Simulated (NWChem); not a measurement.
Program: NWChem. System: C$_{2}$H$_{7}$N$_{2}$, charge 0, spin multiplicity 2, at a geometry optimised with UPBE/def2-SVP. The structure started from a generated list of species. Its SCF solution wasn't tested for a lower state. Level: UHF/def2-TZVP.

Job file:

```
start mol
memory heap 200 mb stack 900 mb global 1100 mb
geometry units angstroms nocenter noautoz noautosym
  N      1.936968    -0.095738    -0.431662
  C      0.726623    -0.181502     0.328005
  C     -0.582767     0.208956    -0.377580
  N     -1.725841    -0.001923     0.506596
  H      1.680774    -0.318695    -1.418621
  H      0.845254     0.401677     1.273301
  H      0.604289    -1.242781     0.681312
  H     -0.703941    -0.447034    -1.268944
  H     -0.468839     1.252349    -0.773528
  H     -1.698047     0.681193     1.275931
  H     -2.600514     0.192191     0.003457
end
basis spherical
  * library def2-tzvp
end
scf
  uhf
  nopen 1
  maxiter 100
  thresh 1e-7
  semidirect memsize 60000000 filesize 0
  # guess.movecs holds the orbitals of an unrestricted PBE0 run
  vectors input guess.movecs output mol.movecs
end
task scf energy
```

Output (cleaned and shortened):

```
             Northwest Computational Chemistry Package (NWChem) 7.3.0
             --------------------------------------------------------

                                NWChem Input Module
                                -------------------

 Scaling coordinates for geometry "geometry" by  1.889725989
 (inverse scale =  0.529177249)

                             Geometry "geometry" -> ""
                             -------------------------

 Output coordinates in angstroms (scale by  1.889725989 to convert to a.u.)

  No.       Tag          Charge          X              Y              Z
 ---- ---------------- ---------- -------------- -------------- --------------
    1 N                    7.0000     1.93696800    -0.09573800    -0.43166200
    2 C                    6.0000     0.72662300    -0.18150200     0.32800500
    3 C                    6.0000    -0.58276700     0.20895600    -0.37758000
    4 N                    7.0000    -1.72584100    -0.00192300     0.50659600
    5 H                    1.0000     1.68077400    -0.31869500    -1.41862100
    6 H                    1.0000     0.84525400     0.40167700     1.27330100
    7 H                    1.0000     0.60428900    -1.24278100     0.68131200
    8 H                    1.0000    -0.70394100    -0.44703400    -1.26894400
    9 H                    1.0000    -0.46883900     1.25234900    -0.77352800
   10 H                    1.0000    -1.69804700     0.68119300     1.27593100
   11 H                    1.0000    -2.60051400     0.19219100     0.00345700

 Effective nuclear repulsion energy (a.u.)     123.0725880220

            Nuclear Dipole moment (a.u.)
            ----------------------------
        X                 Y               Z
 ---------------- ---------------- ----------------
     0.0000018897    -0.0000056692    -0.0000075589


 Summary of "ao basis" -> "" (spherical)
 ------------------------------------------------------------------------------
       Tag                 Description            Shells   Functions and Types
 ---------------- ------------------------------  ------  ---------------------
 *                         def2-tzvp                  on all atoms

 Summary of "ao basis" -> "ao basis" (spherical)
 ------------------------------------------------------------------------------
       Tag                 Description            Shells   Functions and Types
 ---------------- ------------------------------  ------  ---------------------
 N                         def2-tzvp                11       31   5s3p2d1f
 C                         def2-tzvp                11       31   5s3p2d1f
 H                         def2-tzvp                 4        6   3s1p

                                 NWChem SCF Module
                                 -----------------

  ao basis        = "ao basis"
  functions       =   166
  atoms           =    11
  alpha electrons =    17
  beta  electrons =    16
  charge          =   0.00
  wavefunction    = UHF
  use symmetry    = F
  symmetry adapt  = F

 Summary of "ao basis" -> "ao basis" (spherical)
 ------------------------------------------------------------------------------
       Tag                 Description            Shells   Functions and Types
 ---------------- ------------------------------  ------  ---------------------
 N                         def2-tzvp                11       31   5s3p2d1f
 C                         def2-tzvp                11       31   5s3p2d1f
 H                         def2-tzvp                 4        6   3s1p
[...]
   139     -0.777248   7 H  s                13     -0.497172   1 N  py
    44     -0.482327   2 C  py               75      0.402688   3 C  py
     7     -0.269486   1 N  py               36      0.268104   2 C  s
    98     -0.255685   4 N  s               145     -0.233206   8 H  s

 Vector   18  Occ=0.000000D+00  E= 1.297474D-01
              MO Center= -1.7D+00,  6.1D-01,  3.1D-01, r^2= 6.6D+00
   Bfn.  Coefficient  Atom+Function         Bfn.  Coefficient  Atom+Function
  ----- ------------  ---------------      ----- ------------  ---------------
    67      2.424037   3 C  s                98      1.667853   4 N  s
   163     -1.272358  11 H  s               145     -1.147354   8 H  s
   157     -1.109526  10 H  s               151     -1.046050   9 H  s
   133     -0.943260   6 H  s                36      0.747206   2 C  s
    45      0.708295   2 C  pz               76     -0.578687   3 C  pz

 Vector   19  Occ=0.000000D+00  E= 1.503537D-01
              MO Center=  5.0D-01, -4.4D-01, -1.3D+00, r^2= 6.5D+00
   Bfn.  Coefficient  Atom+Function         Bfn.  Coefficient  Atom+Function
  ----- ------------  ---------------      ----- ------------  ---------------
    67      3.223471   3 C  s               145     -1.889304   8 H  s
   127     -1.550217   5 H  s                 5      1.459827   1 N  s
    98     -1.256679   4 N  s               157      0.748147  10 H  s
   151     -0.720715   9 H  s                36     -0.623800   2 C  s
    76     -0.558339   3 C  pz               14     -0.481597   1 N  pz

 center of mass
 --------------
 x =   0.07433860 y =  -0.01648271 z =   0.00721633

 moments of inertia (a.u.)
 ------------------
          79.821312540642          30.255780375647          72.456006511394
          30.255780375647         486.178506494653           1.801161610457
          72.456006511394           1.801161610457         443.151069410989

  Mulliken analysis of the total density
  --------------------------------------

    Atom       Charge   Shell Charges
 -----------   ------   -------------------------------------------------------
    1 N    7     7.35   0.82  1.16  0.56  0.92  0.26  1.38  1.59  0.61  0.01  0.04  0.00
    2 C    6     6.04   0.85  1.12  0.48  0.63  0.06  1.22  1.30  0.24  0.03  0.09  0.01
    3 C    6     6.04   0.85  1.12  0.47  0.65  0.06  1.21  1.29  0.25  0.03  0.10  0.01
    4 N    7     7.57   0.82  1.16  0.52  0.85  0.21  1.48  1.74  0.75  0.01  0.04  0.00
    5 H    1     0.80   0.26  0.44  0.07  0.03
    6 H    1     0.91   0.26  0.51  0.12  0.02
    7 H    1     0.89   0.26  0.49  0.12  0.02
    8 H    1     0.93   0.27  0.51  0.13  0.02
    9 H    1     0.92   0.26  0.51  0.13  0.02
   10 H    1     0.77   0.26  0.42  0.06  0.03
   11 H    1     0.77   0.26  0.42  0.06  0.04

  Mulliken analysis of the alpha density
  --------------------------------------

    Atom       Charge   Shell Charges
 -----------   ------   -------------------------------------------------------
    1 N    7     4.22   0.41  0.58  0.30  0.48  0.14  0.89  1.02  0.38  0.00  0.02  0.00
    2 C    6     2.94   0.43  0.56  0.23  0.31  0.02  0.59  0.62  0.10  0.02  0.05  0.01
    3 C    6     3.04   0.43  0.56  0.24  0.33  0.03  0.61  0.65  0.13  0.01  0.05  0.00
    4 N    7     3.78   0.41  0.58  0.26  0.43  0.10  0.74  0.87  0.37  0.00  0.02  0.00
    5 H    1     0.37   0.12  0.20  0.03  0.02
    6 H    1     0.47   0.13  0.26  0.06  0.01
    7 H    1     0.49   0.14  0.27  0.07  0.01
    8 H    1     0.46   0.13  0.26  0.06  0.01
    9 H    1     0.46   0.13  0.25  0.07  0.01
   10 H    1     0.39   0.13  0.21  0.03  0.02
   11 H    1     0.39   0.13  0.21  0.03  0.02

   Mulliken analysis of the beta density
   -------------------------------------

    Atom       Charge   Shell Charges
 -----------   ------   -------------------------------------------------------
    1 N    7     3.13   0.41  0.58  0.27  0.44  0.13  0.49  0.57  0.23  0.00  0.02  0.00
    2 C    6     3.10   0.43  0.56  0.24  0.32  0.04  0.63  0.68  0.14  0.01  0.04  0.00
    3 C    6     3.00   0.43  0.56  0.23  0.32  0.03  0.60  0.64  0.12  0.01  0.05  0.00
    4 N    7     3.79   0.41  0.58  0.26  0.43  0.10  0.74  0.87  0.37  0.00  0.02  0.00
    5 H    1     0.43   0.14  0.24  0.04  0.01
    6 H    1     0.45   0.13  0.25  0.06  0.01
    7 H    1     0.40   0.12  0.22  0.05  0.01
    8 H    1     0.47   0.13  0.26  0.06  0.01
    9 H    1     0.46   0.13  0.25  0.06  0.01
   10 H    1     0.39   0.13  0.21  0.03  0.02
   11 H    1     0.39   0.13  0.21  0.03  0.02

   Mulliken analysis of the spin density
   -------------------------------------

    Atom       Charge   Shell Charges
 -----------   ------   -------------------------------------------------------
    1 N    7     1.09   0.00 -0.00  0.03  0.04  0.01  0.41  0.45  0.15 -0.00  0.00 -0.00
    2 C    6    -0.16  -0.00  0.00 -0.01 -0.02 -0.01 -0.04 -0.06 -0.04  0.00  0.01  0.00
    3 C    6     0.03   0.00 -0.00  0.00  0.00  0.01  0.01  0.01  0.01 -0.00 -0.00 -0.00
    4 N    7    -0.00  -0.00  0.00 -0.00 -0.00 -0.00  0.00  0.00 -0.00  0.00  0.00  0.00
    5 H    1    -0.07  -0.01 -0.05 -0.01  0.00
    6 H    1     0.02   0.00  0.01  0.00 -0.00
    7 H    1     0.09   0.02  0.05  0.02 -0.00
    8 H    1    -0.00  -0.00 -0.00 -0.00  0.00
    9 H    1     0.00  -0.00 -0.00  0.00  0.00
   10 H    1    -0.00   0.00 -0.00 -0.00 -0.00
   11 H    1    -0.00   0.00  0.00 -0.00  0.00

       Multipole analysis of the density wrt the origin
       ------------------------------------------------

     L   x y z        total         alpha         beta         nuclear
     -   - - -        -----         -----         ----         -------
     0   0 0 0      0.000000    -17.000000    -16.000000     33.000000

     1   1 0 0     -0.816075     -2.142580      1.326503      0.000002
     1   0 1 0      0.364009      0.314718      0.049296     -0.000006
     1   0 0 1     -0.358150      0.164436     -0.522579     -0.000008

     2   2 0 0    -23.291477   -137.022700   -124.045223    237.776446
     2   1 1 0     -2.497024      9.274140      8.487082    -20.258246
     2   1 0 1      0.172128     21.197511     18.394678    -39.420060
     2   0 2 0    -19.566262    -18.922543    -17.072094     16.428374
     2   0 1 1      1.676628      0.932295      0.611939      0.132394
     2   0 0 2    -17.716241    -31.810556    -30.673504     44.767820

 Task  times  cpu:      120.2s     wall:      120.2s

 Total times  cpu:      120.2s     wall:      120.2s
```
